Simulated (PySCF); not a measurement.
C5H5In, charge -1, doublet, at the geometry of the source list (a state made from the parent by changing its charge; the spin is typed, not shown lowest) (all electrons, no relativity) (in this run its highest filled SCF level lies above zero, so its values depend strongly on the basis, on diffuse functions most of all); B3LYP/STO-3G (PySCF).

Here is a job for PySCF.
```python
from pyscf import gto, scf, dft

mol = gto.Mole()
mol.atom = '''
    In    1.501800    0.151700   -1.546400
    C     0.369900   -1.040900    0.483500
    C    -0.638200   -0.901100   -0.483900
    C    -0.919200    0.469000   -0.623200
    C    -0.083900    1.174800    0.257200
    C     0.713800    0.241200    0.941200
    H     0.727000   -1.974500    0.893000
    H    -1.190700   -1.707400   -0.944100
    H    -1.723600    0.891100   -1.207500
    H    -0.135200    2.233100    0.466700
    H     1.378200    0.463100    1.763700
'''
mol.basis = 'sto-3g'
mol.charge = -1
mol.spin = 1
mol.verbose = 4
mol.build()

mf = dft.UKS(mol)
mf.xc = 'b3lyp'
mf.kernel()
mf.analyze()
```

Question: What does PySCF print? Leave out banner, timings and long lists.

Answer: 
```
PySCF version 2.14.0

[INPUT] verbose = 4
[INPUT] num. atoms = 11
[INPUT] num. electrons = 85
[INPUT] charge = -1
[INPUT] spin (= nelec alpha-beta = 2S) = 1
[INPUT] symmetry False subgroup None
[INPUT] Mole.unit = angstrom
[INPUT] Symbol           X                Y                Z      unit          X                Y                Z       unit  Magmom
[INPUT]  1 In     1.501800000000   0.151700000000  -1.546400000000 AA    2.837990693872   0.286671453097  -2.922272479027 Bohr   0.0
[INPUT]  2 C      0.369900000000  -1.040900000000   0.483500000000 AA    0.699009693477  -1.967015923060   0.913682581227 Bohr   0.0
[INPUT]  3 C     -0.638200000000  -0.901100000000  -0.483900000000 AA   -1.206023212697  -1.702832210846  -0.914438471677 Bohr   0.0
[INPUT]  4 C     -0.919200000000   0.469000000000  -0.623200000000 AA   -1.737036253700   0.886281552421  -1.177677320829 Bohr   0.0
[INPUT]  5 C     -0.083900000000   1.174800000000   0.257200000000 AA   -0.158548021851   2.220050251139   0.486037559238 Bohr   0.0
[INPUT]  6 C      0.713800000000   0.241200000000   0.941200000000 AA    1.348886507715   0.455801941245   1.778610228441 Bohr   0.0
[INPUT]  7 H      0.727000000000  -1.974500000000   0.893000000000 AA    1.373830892559  -3.731264232954   1.687525429237 Bohr   0.0
[INPUT]  8 H     -1.190700000000  -1.707400000000  -0.944100000000 AA   -2.250096896520  -3.226518385082  -1.784090434202 Bohr   0.0
[INPUT]  9 H     -1.723600000000   0.891100000000  -1.207500000000 AA   -3.257131948300   1.683934949600  -2.281844295412 Bohr   0.0
[INPUT] 10 H     -0.135200000000   2.233100000000   0.466700000000 AA   -0.255490972041   4.219947408766   0.881935182335 Bohr   0.0
[INPUT] 11 H      1.378200000000   0.463100000000   1.763700000000 AA    2.604420544876   0.875132168286   3.332909965895 Bohr   0.0

nuclear repulsion = 486.826905845756
number of shells = 31
number of NR pGTOs = 171
number of NR cGTOs = 57
basis = sto-3g
ecp = {}

******** <class 'pyscf.dft.uks.UKS'> ********
method = UKS
initial guess = minao
damping factor = 0
level_shift factor = 0
DIIS = <class 'pyscf.scf.diis.CDIIS'>
diis_start_cycle = 1
diis_space = 8
diis_damp = 0
SCF conv_tol = 1e-09
SCF conv_tol_grad = None
SCF max_cycles = 50
direct_scf = True
direct_scf_tol = 1e-13
number electrons alpha = 43  beta = 42
XC library pyscf.dft.libxc version 7.1.2
    S. Lehtola, C. Steigemann, M. J. T. Oliveira, and M. A. L. Marques,  SoftwareX 7, 1–5 (2018)
XC functionals = b3lyp
    P. J. Stephens, F. J. Devlin, C. F. Chabalowski, and M. J. Frisch,  J. Phys. Chem. 98, 11623 (1994)
radial grids:
    Treutler-Ahlrichs [JCP 102, 346 (1995); DOI:10.1063/1.469408] (M4) radial grids

becke partition: Becke, JCP 88, 2547 (1988); DOI:10.1063/1.454033
pruning grids: <function nwchem_prune>
grids dens level: 3
symmetrized grids: False
atomic radii adjust function: <function treutler_atomic_radii_adjust>
small_rho_cutoff = 0
Set gradient conv threshold to 3.16228e-05
tot grids = 141504
init E= -5862.17873547381

cycle= 1 E= -5875.50675212893  delta_E= -13.3  |g|= 0.461  |ddm|= 3.49
cycle= 2 E= -5870.16825136671  delta_E= 5.34  |g|=  1.5  |ddm|= 4.11
cycle= 3 E= -5875.73228439994  delta_E= -5.56  |g|= 0.21  |ddm|= 3.93
cycle= 4 E= -5875.76165640223  delta_E= -0.0294  |g|= 0.0882  |ddm|= 0.299
cycle= 5 E= -5875.76761992437  delta_E= -0.00596  |g|= 0.0557  |ddm|= 0.169
cycle= 6 E= -5875.77009370577  delta_E= -0.00247  |g|= 0.0173  |ddm|= 0.097
cycle= 7 E= -5875.77041488111  delta_E= -0.000321  |g|= 0.0065  |ddm|= 0.0423
cycle= 8 E= -5875.77044769413  delta_E= -3.28e-05  |g|= 0.00188  |ddm|= 0.0148
cycle= 9 E= -5875.77045070421  delta_E= -3.01e-06  |g|= 0.000114  |ddm|= 0.00418
cycle= 10 E= -5875.77045073678  delta_E= -3.26e-08  |g|= 5.95e-05  |ddm|= 0.000578
cycle= 11 E= -5875.7704507406  delta_E= -3.81e-09  |g|= 5.71e-05  |ddm|= 0.000216
cycle= 12 E= -5875.77045074428  delta_E= -3.68e-09  |g|= 1.1e-05  |ddm|= 0.000147
cycle= 13 E= -5875.77045074476  delta_E= -4.85e-10  |g|= 5.47e-06  |ddm|= 0.000102
Extra cycle  E= -5875.77045074486  delta_E= -9.73e-11  |g|= 5.2e-06  |ddm|= 4.35e-05
converged SCF energy = -5875.77045074486  <S^2> = 0.75094881  2S+1 = 2.0009486
**** SCF Summaries ****
Total Energy =                       -5875.770450744861591
Nuclear Repulsion Energy =             486.826905845755675
One-electron Energy =                -9124.060837143993922
Two-electron Energy =                 2761.463480553376939
Two-electron Coulomb Energy =         2947.648453799959952
DFT Exchange-Correlation Energy =     -186.184973246583127
**** MO energy ****
                             alpha | beta                alpha | beta
MO #1   energy= -976.130382488289  | -976.129861095551  occ= 1 | 1
MO #2   energy= -141.30420794979   | -141.303815880977  occ= 1 | 1
MO #3   energy= -134.151738031014  | -134.151524035298  occ= 1 | 1
MO #4   energy= -134.151442316515  | -134.15121722753   occ= 1 | 1
MO #5   energy= -134.150744244945  | -134.14957150677   occ= 1 | 1
MO #6   energy= -25.301801540564   | -25.3010556049822  occ= 1 | 1
MO #7   energy= -22.6546899253806  | -22.6543250387034  occ= 1 | 1
MO #8   energy= -22.6536203131462  | -22.6532645036598  occ= 1 | 1
MO #9   energy= -22.6502413435214  | -22.6483085971461  occ= 1 | 1
MO #10  energy= -15.0024208282569  | -15.0022014981183  occ= 1 | 1
MO #11  energy= -15.0023245646819  | -15.0021521789154  occ= 1 | 1
MO #12  energy= -14.9998998081567  | -14.9990389112654  occ= 1 | 1
MO #13  energy= -14.999004298587   | -14.9980386138301  occ= 1 | 1
MO #14  energy= -14.9983687544238  | -14.9973398655718  occ= 1 | 1
MO #15  energy= -9.76438214576329  | -9.76452832476232  occ= 1 | 1
MO #16  energy= -9.76428612603255  | -9.7644109253839   occ= 1 | 1
MO #17  energy= -9.76183682761026  | -9.76136649422763  occ= 1 | 1
MO #18  energy= -9.76127427867137  | -9.76078765868458  occ= 1 | 1
MO #19  energy= -9.75939617886161  | -9.75843739132974  occ= 1 | 1
MO #20  energy= -3.13887541671883  | -3.1363153265591   occ= 1 | 1
MO #21  energy= -2.08939285287941  | -2.08821723276921  occ= 1 | 1
MO #22  energy= -2.08634028267089  | -2.08511140722567  occ= 1 | 1
MO #23  energy= -2.07411957546203  | -2.06767267895742  occ= 1 | 1
MO #24  energy= -0.612476270536387 | -0.611577539673493 occ= 1 | 1
MO #25  energy= -0.451781151282661 | -0.451764100288592 occ= 1 | 1
MO #26  energy= -0.448810465211728 | -0.447037242721297 occ= 1 | 1
MO #27  energy= -0.297241131691792 | -0.296759193307218 occ= 1 | 1
MO #28  energy= -0.29697131404158  | -0.296445932767776 occ= 1 | 1
MO #29  energy= -0.285168359429466 | -0.284787207194082 occ= 1 | 1
MO #30  energy= -0.144305219574331 | -0.144234860380629 occ= 1 | 1
MO #31  energy= -0.142295380913006 | -0.141498236743346 occ= 1 | 1
MO #32  energy= -0.139616460700423 | -0.135299824074109 occ= 1 | 1
MO #33  energy= -0.118801938025221 | -0.118252056071994 occ= 1 | 1
MO #34  energy= -0.118606325187516 | -0.118063485196065 occ= 1 | 1
MO #35  energy= 0.042424618085333  | 0.043293985738146  occ= 1 | 1
MO #36  energy= 0.0430027101271167 | 0.0512684255099715 occ= 1 | 1
MO #37  energy= 0.122633608734263  | 0.14792416723358   occ= 1 | 1
MO #38  energy= 0.162827286419388  | 0.165586477223621  occ= 1 | 1
MO #39  energy= 0.164980387982123  | 0.167528887652704  occ= 1 | 1
MO #40  energy= 0.169671175918314  | 0.172609998527888  occ= 1 | 1
MO #41  energy= 0.175910605758586  | 0.179540089882597  occ= 1 | 1
MO #42  energy= 0.17614972102189   | 0.179910906622419  occ= 1 | 1
MO #43  energy= 0.317103018630837  | 0.383825019254664  occ= 1 | 0
MO #44  energy= 0.371078816065086  | 0.386724903209151  occ= 0 | 0
MO #45  energy= 0.38410741727468   | 0.387214717838486  occ= 0 | 0
MO #46  energy= 0.384255580956708  | 0.417584541363509  occ= 0 | 0
MO #47  energy= 0.473652430689553  | 0.486953305421722  occ= 0 | 0
MO #48  energy= 0.560891457433891  | 0.561359900432735  occ= 0 | 0
MO #49  energy= 0.651883275431568  | 0.652054836116854  occ= 0 | 0
MO #50  energy= 0.652642174687521  | 0.653230024418609  occ= 0 | 0
MO #51  energy= 0.657220307487348  | 0.658134059714787  occ= 0 | 0

To work with the spin densities directly, `use mulliken_meta_spin()` only printing them here.

 ** Mulliken spin pop alpha/beta on meta-lowdin orthogonal AOs **
 ** Mulliken Spin Density (per AO)  **
spin_pop of  0 In 1s        0.00000
spin_pop of  0 In 2s        0.00000
spin_pop of  0 In 3s        0.00000
spin_pop of  0 In 4s        0.00001
spin_pop of  0 In 5s        0.00931
spin_pop of  0 In 2px       0.00000
spin_pop of  0 In 2py       0.00000
spin_pop of  0 In 2pz       0.00000
spin_pop of  0 In 3px       0.00000
spin_pop of  0 In 3py       0.00001
spin_pop of  0 In 3pz       0.00000
spin_pop of  0 In 4px       0.00026
spin_pop of  0 In 4py       0.00122
spin_pop of  0 In 4pz       0.00014
spin_pop of  0 In 5px       0.15613
spin_pop of  0 In 5py       0.67151
spin_pop of  0 In 5pz       0.09317
spin_pop of  0 In 3dxy      0.00000
spin_pop of  0 In 3dyz      0.00000
spin_pop of  0 In 3dz^2    -0.00000
spin_pop of  0 In 3dxz     -0.00000
spin_pop of  0 In 3dx2-y2    0.00000
spin_pop of  0 In 4dxy      0.00074
spin_pop of  0 In 4dyz      0.00124
spin_pop of  0 In 4dz^2    -0.00027
spin_pop of  0 In 4dxz     -0.00045
spin_pop of  0 In 4dx2-y2    0.00007
spin_pop of  1 C 1s        0.00000
spin_pop of  1 C 2s        0.00275
spin_pop of  1 C 2px       0.02140
spin_pop of  1 C 2py       0.00137
spin_pop of  1 C 2pz       0.02094
spin_pop of  2 C 1s        0.00000
spin_pop of  2 C 2s       -0.00087
spin_pop of  2 C 2px      -0.00275
spin_pop of  2 C 2py      -0.00011
spin_pop of  2 C 2pz      -0.00708
spin_pop of  3 C 1s        0.00000
spin_pop of  3 C 2s        0.00129
spin_pop of  3 C 2px       0.01065
spin_pop of  3 C 2py       0.00174
spin_pop of  3 C 2pz       0.00898
spin_pop of  4 C 1s        0.00000
spin_pop of  4 C 2s        0.00116
spin_pop of  4 C 2px       0.00527
spin_pop of  4 C 2py       0.00079
spin_pop of  4 C 2pz       0.01336
spin_pop of  5 C 1s        0.00000
spin_pop of  5 C 2s       -0.00080
spin_pop of  5 C 2px      -0.00443
spin_pop of  5 C 2py      -0.00021
spin_pop of  5 C 2pz      -0.00430
spin_pop of  6 H 1s       -0.00149
spin_pop of  7 H 1s        0.00031
spin_pop of  8 H 1s       -0.00071
spin_pop of  9 H 1s       -0.00065
spin_pop of  10 H 1s        0.00028
 ** Mulliken Spin Density (per atom)  **
spin density of  0 In =      0.93309
spin density of  1 C =      0.04646
spin density of  2 C =     -0.01080
spin density of  3 C =      0.02266
spin density of  4 C =      0.02058
spin density of  5 C =     -0.00973
spin density of  6 H =     -0.00149
spin density of  7 H =      0.00031
spin density of  8 H =     -0.00071
spin density of  9 H =     -0.00065
spin density of  10 H =      0.00028
 ** Mulliken pop alpha/beta on meta-lowdin orthogonal AOs **
 ** Mulliken pop       alpha | beta **
In total            43.00000 | 42.00000
 ** Mulliken atomic charges   ( Nelec_alpha | Nelec_beta ) **
charge of  0In =     -0.45415  (    25.19362     24.26053 )
charge of  1C =     -0.11534  (     3.08090      3.03444 )
charge of  2C =     -0.12296  (     3.05608      3.06688 )
charge of  3C =     -0.11774  (     3.07020      3.04754 )
charge of  4C =     -0.11806  (     3.06932      3.04874 )
charge of  5C =     -0.12275  (     3.05651      3.06624 )
charge of  6H =      0.01016  (     0.49418      0.49567 )
charge of  7H =      0.01015  (     0.49508      0.49477 )
charge of  8H =      0.01026  (     0.49451      0.49522 )
charge of  9H =      0.01027  (     0.49454      0.49519 )
charge of  10H =      0.01016  (     0.49506      0.49478 )

WARN: System has nonzero charge -1; the dipole moment is origin-dependent.
Location of origin: [0. 0. 0.]

Dipole moment(X, Y, Z, Debye): -4.50275, -0.44929,  4.63215
```
